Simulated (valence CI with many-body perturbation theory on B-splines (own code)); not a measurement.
Es94+: calculated level list

Calculated by relativistic CI+MBPT: three valence electrons over a frozen Dirac-Fock core [He], a basis of 11 s, 11 p, 9 d, 7 f, 5 g, 2 h, 1 i functions for each j, with the one-electron correlation potential Σ1 (screened to all orders), the two-electron term Σ2, the three-electron term Σ3, Breit, model QED; selected single and double excitations, second order for the rest (own B-spline code, finite nucleus).

The last digits are not significant, and no measured levels were compared; by estimate large intervals hold to a few tenths of a per cent, small ones and those within an open d or f shell to about a per cent.

Levels 46 to 90 of 111, with energies above the lowest level, (2s^2 2p1/2) J=1/2. "Leading %" is the weight of the configuration and term that name the level; weights of strongly mixed levels are sums over their largest components and can fall short. In the jj column 3d3/2^4 stands for four electrons in 3d with j = 3/2.

```
No.  Configuration  Term    J  E (Ry)  Leading %   Second component                 Leading jj
 46       2s.2p.3s   2P°  1/2  2075.0         89  11 % 2s.2p.3s 4P°        2s 2p3/2 3s (100 %)
 47       2s.2p.3p    2D  5/2  2075.5         44   38 % 2s.2p.3p 4D     2s 2p3/2 3p1/2 (100 %)
 48       2s.2p.3p    4P  3/2  2075.7         45   27 % 2s.2p.3p 4S     2s 2p3/2 3p1/2 (100 %)
 49       2s.2p.3s   2P°  3/2  2076.1         82  17 % 2s.2p.3s 4P°        2s 2p3/2 3s (100 %)
 50       2s.2p.3p    2P  1/2  2085.5         45   22 % 2s.2p.3p 2S      2s 2p3/2 3p1/2 (99 %)
 51       2s.2p.3p    2D  3/2  2085.5         60   19 % 2s.2p.3p 2P      2s 2p3/2 3p1/2 (99 %)
 52         2p2.3s    4P  3/2  2098.9         88      9 % 2p2.3s 2P     2p1/2 2p3/2 3s (100 %)
 53         2p2.3s    2D  5/2  2099.9         66     34 % 2p2.3s 4P     2p1/2 2p3/2 3s (100 %)
 54         2p2.3s    2P  1/2  2100.0         66     33 % 2p2.3s 4P      2p1/2 2p3/2 3s (99 %)
 55         2p2.3s    2D  3/2  2100.9         64     35 % 2p2.3s 2P     2p1/2 2p3/2 3s (100 %)
 56         2p2.3p   4P°  1/2  2106.2         50    28 % 2p2.3p 4D°  2p1/2 2p3/2 3p1/2 (100 %)
 57         2p2.3p   4D°  3/2  2106.5         53    24 % 2p2.3p 2D°  2p1/2 2p3/2 3p1/2 (100 %)
 58         2p2.3p   2F°  5/2  2107.1         51    30 % 2p2.3p 2D°  2p1/2 2p3/2 3p1/2 (100 %)
 59         2p2.3p   2P°  3/2  2113.8         44    23 % 2p2.3p 2D°   2p1/2 2p3/2 3p1/2 (99 %)
 60         2s2.4s    2S  1/2  2152.0         98                                2s^2 4s (98 %)
 61         2s2.4p   2P°  1/2  2156.1         98                             2s^2 4p1/2 (98 %)
 62       2s.2p.4s   4P°  1/2  2174.0         78  20 % 2s.2p.4s 2P°        2s 2p1/2 4s (100 %)
 63       2s.2p.4s   4P°  3/2  2176.9         57  43 % 2s.2p.4s 2P°        2s 2p1/2 4s (100 %)
 64       2s.2p.4p    4D  1/2  2177.6         67   21 % 2s.2p.4p 2P     2s 2p1/2 4p1/2 (100 %)
 65       2s.2p.4s   2P°  1/2  2177.8         89  11 % 2s.2p.4s 4P°        2s 2p1/2 4s (100 %)
 66       2s.2p.4p    4D  3/2  2180.4         38   36 % 2s.2p.4p 2D     2s 2p1/2 4p1/2 (100 %)
 67       2s.2p.4p    4P  1/2  2181.9         41   30 % 2s.2p.4p 2S     2s 2p1/2 4p1/2 (100 %)
 68       2s.2p.3p    4D  7/2  2201.4        100                        2s 2p3/2 3p3/2 (100 %)
 69       2s.2p.3p    2P  3/2  2202.7         55   32 % 2s.2p.3p 4S     2s 2p3/2 3p3/2 (100 %)
 70       2s.2p.3p    4P  5/2  2204.8         53   42 % 2s.2p.3p 2D     2s 2p3/2 3p3/2 (100 %)
 71       2s.2p.3p    2S  1/2  2205.4         47   39 % 2s.2p.3p 2P     2s 2p3/2 3p3/2 (100 %)
 72       2s.2p.3d   4D°  5/2  2208.9         43  23 % 2s.2p.3d 2D°     2s 2p3/2 3d3/2 (100 %)
 73         2s2.4p   2P°  3/2  2209.3         98                             2s^2 4p3/2 (98 %)
 74       2s.2p.3d   2F°  7/2  2209.6         48  42 % 2s.2p.3d 4F°     2s 2p3/2 3d3/2 (100 %)
 75       2s.2p.3d   4D°  3/2  2209.7         43  39 % 2s.2p.3d 4P°     2s 2p3/2 3d3/2 (100 %)
 76       2s.2p.3d   4P°  1/2  2210.5         81  16 % 2s.2p.3d 4D°     2s 2p3/2 3d3/2 (100 %)
 77         2s2.4d    2D  3/2  2211.5         98                             2s^2 4d3/2 (98 %)
 78         2p2.4s    4P  1/2  2212.0         44     32 % 2p2.4s 2S          2p1/2^2 4s (98 %)
 79       2s.2p.3p    2D  5/2  2212.4         70   17 % 2s.2p.3p 4D     2s 2p3/2 3p3/2 (100 %)
 80       2s.2p.3p    2P  3/2  2214.6         55   29 % 2s.2p.3p 2D      2s 2p3/2 3p3/2 (99 %)
 81       2s.2p.3p    2S  1/2  2215.1         58   20 % 2s.2p.3p 2P     2s 2p3/2 3p3/2 (100 %)
 82         2p2.4p   2P°  1/2  2215.3         47    37 % 2p2.4p 4D°       2p1/2^2 4p1/2 (98 %)
 83       2s.2p.3d   2F°  5/2  2218.8         62  15 % 2s.2p.3d 4F°      2s 2p3/2 3d3/2 (91 %)
 84       2s.2p.3d   2D°  3/2  2219.2         61  13 % 2s.2p.3d 4F°      2s 2p3/2 3d3/2 (99 %)
 85       2s.2p.3d   2P°  1/2  2220.6         72  23 % 2s.2p.3d 4D°     2s 2p3/2 3d3/2 (100 %)
 86         2s2.4d    2D  5/2  2224.3         98                             2s^2 4d5/2 (98 %)
 87         2s2.4f   2F°  5/2  2226.0         90   5 % 2s.2p.3d 2F°          2s^2 4f5/2 (90 %)
 88         2s2.4f   2F°  7/2  2231.1         97                             2s^2 4f7/2 (97 %)
 89       2s.2p.4p    4P  3/2  2231.2         30   27 % 2s.2p.4p 4D     2s 2p1/2 4p3/2 (100 %)
 90       2s.2p.4d   4F°  3/2  2233.2         56  16 % 2s.2p.4d 2D°     2s 2p1/2 4d3/2 (100 %)
```

The run behind this took 2.3 min of wall time on one thread of Arm Neoverse V2. The host was shared with other jobs.
